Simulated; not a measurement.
Question: Pa III, configuration [Rn] 5f2 6d1. All-electron calculation, Dirac Kohn-Sham, PBE, spin-unpolarised, spherical densities, point nucleus; open shells fill j = l - 1/2 first. Program: a radial shooting solver on a logarithmic mesh with Libxc functionals. Some entries of the table are withheld. Estimate them.

orbital,occ.,eigenvalue (eV),r(max) (bohr),<r> (bohr)
1s1/2,2,-112806.3,0.008271,0.01386
2s1/2,2,-20988.85,0.04933,0.05744
2p1/2,2,-20226.61,0.03532,0.04660
2p3/2,4,-16599.00,0.04413,0.05670
3s1/2,2,-5286.405,(1),0.1495
3p1/2,2,-4941.294,0.1290,0.1406
3p3/2,4,-4107.873,0.1465,0.1588
3d3/2,4,(2),0.1128,0.1370
3d5/2,6,(3),0.1174,0.1424
4s1/2,2,-1345.819,0.3101,0.3256
4p1/2,2,-1191.089,0.3062,0.3242
4p3/2,4,-975.0637,0.3404,0.3605
4d3/2,4,-728.6474,0.3284,0.3579
4d5/2,6,-688.8246,0.3383,0.3688
4f5/2,6,-365.3297,0.2888,0.3597
4f7/2,8,-355.0654,0.2931,0.3651
5s1/2,2,-305.6756,0.6473,0.6827
5p1/2,2,-246.3112,0.6673,0.7118
5p3/2,4,-196.0863,0.7391,0.7910
5d3/2,4,-109.4933,0.8027,0.8917
5d5/2,6,-102.0939,0.8265,0.9202
6s1/2,2,-58.0163,1.387,1.513
6p1/2,2,(4),1.519,1.693
6p3/2,4,(5),1.711,1.919
5f5/2,2,-15.0922,1.103,1.532
5f7/2,0,-14.3756,1.126,1.577
6d3/2,1,-14.2457,2.298,2.759
6d5/2,0,-13.6104,2.388,2.865

Answer: 
(1) 3s1/2 r(max) (bohr): 0.1392
(2) 3d3/2 eigenvalue (eV): -3561.480
(3) 3d5/2 eigenvalue (eV): -3391.520
(4) 6p1/2 eigenvalue (eV): -41.0916
(5) 6p3/2 eigenvalue (eV): -32.8988

Time and hardware: the calculation behind this took 0.17 s on one thread (processor not recorded).
